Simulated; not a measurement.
The plutonium ion Pu+, 93 electrons, occupied as [Rn] 5f6 7s1.

Method: scalar-relativistic Kohn-Sham, LDA (Slater exchange, Perdew-Wang correlation), spin-polarised, spherical densities, finite nucleus; open shells are filled with parallel spins first (spin-orbit coupling, left out, can overturn this in heavy ions); Fermi nuclear charge, rms radius 5.8948 fm; computed with a radial shooting solver on a logarithmic mesh with Libxc functionals.

Energy parts (hartree):
total: -29534.5797
kinetic: 34988.7857
electron-nucleus: -75000.1534
Hartree: 10953.0483
exchange-correlation: -476.2603

Orbitals (lengths in bohr, moments of r in powers of bohr; <r^-3> diverges for s and p1/2; r(90%) holds 90 % of the orbital's charge):
| orbital | occ. | eigenvalue (hartree) | <1/r> | <r^-3> | r(90%) |
|---|---|---|---|---|---|
| 1s up | 1 | -4486.752 | 127.3 | - | 0.0246 |
| 1s down | 1 | -4486.752 | 127.3 | - | 0.0246 |
| 2s up | 1 | -846.1330 | 30.04 | - | 0.0868 |
| 2s down | 1 | -846.1318 | 30.04 | - | 0.0868 |
| 2p up | 3 | -698.4876 | 24.82 | 52030 | 0.0851 |
| 2p down | 3 | -698.4864 | 24.82 | 52030 | 0.0851 |
| 3s up | 1 | -215.2433 | 11.06 | - | 0.211 |
| 3s down | 1 | -215.2229 | 11.06 | - | 0.211 |
| 3p up | 3 | -174.4527 | 9.594 | 12720 | 0.221 |
| 3p down | 3 | -174.4316 | 9.594 | 12720 | 0.221 |
| 3d up | 5 | -140.0359 | 8.881 | 1388 | 0.208 |
| 3d down | 5 | -140.0189 | 8.881 | 1388 | 0.208 |
| 4s up | 1 | -55.61181 | 4.835 | - | 0.443 |
| 4s down | 1 | -55.59639 | 4.835 | - | 0.443 |
| 4p up | 3 | -42.28759 | 4.232 | 3386 | 0.482 |
| 4p down | 3 | -42.27330 | 4.231 | 3385 | 0.482 |
| 4d up | 5 | -29.23244 | 3.823 | 337.9 | 0.512 |
| 4d down | 5 | -29.21679 | 3.823 | 337.9 | 0.512 |
| 4f up | 7 | -15.53465 | 3.483 | 76.24 | 0.526 |
| 4f down | 7 | -15.51279 | 3.484 | 76.25 | 0.526 |
| 5s up | 1 | -12.61651 | 2.199 | - | 0.903 |
| 5s down | 1 | -12.54664 | 2.205 | - | 0.901 |
| 5p up | 3 | -8.44341 | 1.890 | 823.1 | 1.03 |
| 5p down | 3 | -8.35462 | 1.896 | 829.7 | 1.02 |
| 5d up | 5 | -4.15432 | 1.570 | 67.16 | 1.23 |
| 5d down | 5 | -4.04689 | 1.576 | 67.87 | 1.23 |
| 6s up | 1 | -2.07240 | 0.9343 | - | 2.01 |
| 6s down | 1 | -1.96154 | 0.9265 | - | 2.03 |
| 6p up | 3 | -1.08858 | 0.7320 | 127.8 | 2.56 |
| 6p down | 3 | -0.99971 | 0.7200 | 122.1 | 2.60 |
| 7s up | 1 | -0.35265 | 0.3388 | - | 5.29 |
| 5f up | 6 | -0.34176 | 0.9749 | 6.514 | 2.30 |
| 7s down | 0 | -0.30855 | 0.3268 | - | 5.54 |
| 5f down | 0 | -0.23381 | 0.9484 | 6.238 | 2.47 |

The highest occupied level is 5f up at -9.300 eV. Summed over all electrons, <r^2> = 72.99 bohr^2, which gives a Langevin (diamagnetic) susceptibility term of -57.8 x 10^-6 cm^3/mol. The density falls to 0.001 e/bohr^3 at r = 4.54 bohr.

Run time: the run behind this took 1.9 s of wall time on one thread (processor not recorded).
